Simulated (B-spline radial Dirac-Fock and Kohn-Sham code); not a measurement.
## Cf⁶⁵⁺: scattering cross sections and density moments

System: californium as Cf⁶⁵⁺, [Ar] 3d10 4s2 4p3.

Input of the calculation (task.json; shells as n, l, electrons):

```json
{"items": [{
  "Z": 98,
  "q": 65,
  "cfg": [[1, 0, 2], [2, 0, 2], [2, 1, 6], [3, 0, 2], [3, 1, 6], [3, 2, 10], [4, 0, 2], [4, 1, 3]],
  "A": 251,
  "rrms": 5.8435,
  "do": ["scatter"],
  "s": [0.0, 0.05, 0.1, 0.15, 0.2, 0.25, 0.3, 0.35, 0.4, 0.45, 0.5, 0.6, 0.7, 0.8, 0.9, 1.0, 1.1, 1.2, 1.4, 1.6, 1.8, 2.0, 2.5, 3.0, 3.5, 4.0, 5.0, 6.0],
  "pz": [0, 0.1, 0.2, 0.3, 0.4, 0.5, 0.6, 0.8, 1.0, 1.2, 1.4, 1.6, 1.8, 2.0, 2.5, 3.0, 4.0, 5.0, 7.0, 10.0, 15.0, 20.0, 30.0, 40.0, 60.0, 100.0],
  "hv_scatter": [2000, 5000, 8047.8, 10000, 17479.3, 100000, 500000, 1000000]
}]}
```

Command: `python xray_run.py task.json out`

These are calculated numbers from a radial atomic solver; the model is Dirac-Fock orbitals of the configuration average with a finite nucleus.

```
Sum of ⟨r⟩                          : 4.076 bohr
Sum of ⟨r²⟩                         : 0.7814 bohr²
Sum of ⟨1/r⟩                        : 732.39 per bohr
Langevin diamagnetic susceptibility : -0.619 × 10⁻⁶ cm³/mol
Lamb shielding (α²/3)Σ⟨1/r⟩         : 13000 ppm
```

Coherent scattering is the Thomson cross section weighted by f₀², without anomalous dispersion; incoherent scattering is Klein-Nishina weighted by S. The Lamb formula is the non-relativistic shielding expression. Electron correlation is left out. A dash stands where the photon energy is too low for the impulse approximation behind that column.

```csv
hν (keV),coherent (b),incoherent (b),incoherent per electron (b)
2,721.2,–,–
5,704.5,–,–
8.0478,674.9,–,–
10,650.8,–,–
17.4793,539.8,–,–
100,79.32,9.960,0.302
500,5.122,8.792,0.266
1000,1.392,6.731,0.204
```

Incoherent scattering overtakes coherent scattering between 100 and 500 keV.
